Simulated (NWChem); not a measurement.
System: C$_{3}$H$_{4}$BNO; SMILES O=CB1C=NC1

NWChem input:

```
start job
memory heap 200 mb stack 900 mb global 1100 mb
geometry units angstroms noautoz
  O      0.399873    -2.498002    -0.328085
  C      0.291246    -1.552659     0.438464
  B      0.023117    -0.107646    -0.148649
  C      0.957965     1.067359    -0.386634
  N      0.143062     1.757370     0.375312
  C     -1.119084     0.946584     0.157088
  H      0.347413    -1.724795     1.542964
  H      1.980305     1.378760    -0.590295
  H     -1.669947     1.353565    -0.690035
  H     -1.760325     0.876232     1.040446
end
basis spherical
  * library def2-svp
end
dft
  xc hfexch
  iterations 150
  mulliken
end
task dft energy
```

Geometry: optimised at B3LYP/6-31G* (spherical d).

Q: Give the results of this calculation. (Hartree-Fock/def2-SVP.) Quantities: energy (Ha); highest occupied level (eV); orbital gap (eV); dipole (D).

A: 
- energy (Ha): -269.63
- highest occupied level (eV): -10.62
- orbital gap (eV): 12.88
- dipole (D): 1.65
